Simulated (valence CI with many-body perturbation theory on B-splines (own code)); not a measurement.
## Fl98+: magnetic and hyperfine properties of the levels

Calculated by valence CI with perturbative core correlation (CI+MBPT): six valence electrons over a frozen Dirac-Fock core [Ne], a basis of 9 s, 9 p, 8 d, 6 f, 3 g, 1 h functions for each j, with the one-electron correlation potential Σ1 (screened to all orders), the two-electron term Σ2, the three-electron term Σ3, Breit, model QED; selected single and double excitations, second order for the rest, scaled by the run's own slope (own B-spline code, finite nucleus).

The last digits are not significant, and no measured levels were compared; by estimate large intervals hold to a few tenths of a per cent, small ones and those within an open d or f shell to about a per cent. Among the levels kept, up to 1800 cm⁻¹ of a level comes from second order outside the variational space, and about a tenth of that is noise between levels of different J, which matters for small intervals. The start configuration was taken from a lighter ion of the sequence.

A/g_I is the dipole constant over the nuclear g factor μ/I (μ in nuclear magnetons, uniformly magnetised nucleus), B/Q the quadrupole constant per barn. Both hold the static response of the core; the bare values leave it out. Large factors of s and p1/2 electrons are usually good to 5 to 10 %; those of open d and f shells near neutrality can be off by tens of per cent, and small factors of p3/2, d and f electrons come from cancelling terms and can be off by a factor of two or in sign, in half-filled shells by more. B is blank for J = 1/2, where it vanishes, and for nearly pure S terms. Energies count from the lowest level. Levels with J = 0 are left out.

Levels are named by their leading jj configuration (3d3/2^4 stands for four electrons in 3d with j = 3/2), which in mixed levels can hold well under half, so a name can repeat and another be missing. Letters in brackets count levels of one name in rising energy.

```tsv
Level	E (Ry)	g	A/g_I (MHz)	A/g_I bare	B/Q (MHz/b)	B/Q bare
(3s^2 3p1/2^2 3p3/2^2) J=2	0.00	1.300	985000	972000	52900	52300
(3s^2 3p1/2^2 3p3/2 3d3/2) J=2	30.59	1.027	757000	767000	-10000	-9600
(3s^2 3p1/2^2 3p3/2 3d3/2) J=3	31.68	1.038	755000	766000	2720000	2700000
(3s^2 3p1/2^2 3p3/2 3d3/2) J=1	31.79	1.043	750000	760000	-1090000	-1080000
(3s^2 3p1/2^2 3d3/2^2) J=2	62.53	0.755	531000	563000	2110	2380
(3s^2 3p1/2^2 3p3/2 3d5/2) J=4	73.81	1.219	488000	490000	2670000	2650000
(3s^2 3p1/2^2 3p3/2 3d5/2) J=2	75.10	1.186	260000	268000	-1530000	-1520000
(3s^2 3p1/2^2 3p3/2 3d5/2) J=3	77.20	1.200	425000	428000	-305000	-300000
(3s^2 3p1/2^2 3p3/2 3d5/2) J=1	78.80	1.059	-400000	-373000	336000	334000
(3s^2 3p1/2^2 3d3/2 3d5/2) J=3	106.58	1.050	290000	307000	93100	91000
(3s^2 3p1/2^2 3d3/2 3d5/2) J=2	107.95	1.137	221000	233000	-212000	-218000
(3s^2 3p1/2^2 3d3/2 3d5/2) J=4	108.30	1.021	319000	338000	781000	789000
(3s^2 3p1/2^2 3d3/2 3d5/2) J=1	108.83	1.474	-60700	-67300	145000	146000
(3s^2 3p1/2^2 3d5/2^2) J=4	151.64	1.164	194000	204000	306000	307000
(3s^2 3p1/2^2 3d5/2^2) J=2	153.00	1.172	193000	203000	-211000	-211000
(3s^2 3p1/2 3p3/2^3) J=1	241.03	1.471	-7380000	-7270000	-1170000	-1160000
(3s^2 3p1/2 3p3/2^3) J=2	241.97	1.125	9390000	9260000	-2390000	-2360000
(3s 3p1/2^2 3p3/2^3) J=2	267.33	1.411	1.75e+07	1.72e+07	-2100000	-2080000
(3s^2 3p1/2 3p3/2^2 3d3/2) J=1 [a]	268.94	1.150	-1.01e+07	-9950000	-732000	-728000
(3s^2 3p1/2 3p3/2^2 3d3/2) J=2 [a]	270.06	1.024	4080000	4040000	-1130000	-1120000
(3s^2 3p1/2 3p3/2^2 3d3/2) J=3 [a]	270.87	1.025	4160000	4120000	153000	156000
(3s^2 3p1/2 3p3/2^2 3d3/2) J=1 [b]	270.97	1.059	4430000	4380000	-561000	-557000
(3s^2 3p1/2 3p3/2^2 3d3/2) J=4	271.46	1.013	5020000	4960000	438000	446000
(3s^2 3p1/2 3p3/2^2 3d3/2) J=2 [b]	273.62	0.758	8550000	8460000	1450000	1440000
(3s^2 3p1/2 3p3/2^2 3d3/2) J=3 [b]	275.77	1.132	-1150000	-1110000	205000	207000
(3s^2 3p1/2 3p3/2^2 3d3/2) J=2 [c]	277.17	1.232	3170000	3130000	-365000	-367000
(3s^2 3p1/2 3p3/2^2 3d3/2) J=1 [c]	278.13	1.244	-1810000	-1770000	1370000	1360000
(3s^2 3p1/2 3p3/2^2 3d3/2) J=1 [d]	279.93	1.032	-7820000	-7670000	-1090000	-1080000
(3s 3p1/2^2 3p3/2^2 3d3/2) J=2 [a]	295.97	1.355	1.41e+07	1.38e+07	-722000	-723000
(3s 3p1/2^2 3p3/2^2 3d3/2) J=1 [a]	296.41	1.674	1.23e+07	1.21e+07	-499000	-493000
(3s 3p1/2^2 3p3/2^2 3d3/2) J=3 [a]	297.22	1.248	1.10e+07	1.09e+07	6160	2050
(3s 3p1/2^2 3p3/2^2 3d3/2) J=4	297.61	1.173	9900000	9750000	643000	648000
(3s 3p1/2^2 3p3/2^2 3d3/2) J=1 [b]	299.44	1.049	5510000	5430000	22300	19400
(3s^2 3p1/2 3p3/2 3d3/2^2) J=2 [a]	299.88	0.848	2240000	2230000	-1480000	-1460000
(3s 3p1/2^2 3p3/2^2 3d3/2) J=1 [c]	300.85	0.399	-2180000	-2080000	504000	502000
```

The calculation behind this took 6.6 min on one thread of Intel Xeon at 2.3 GHz. The host was shared with other jobs, which can slow a run.
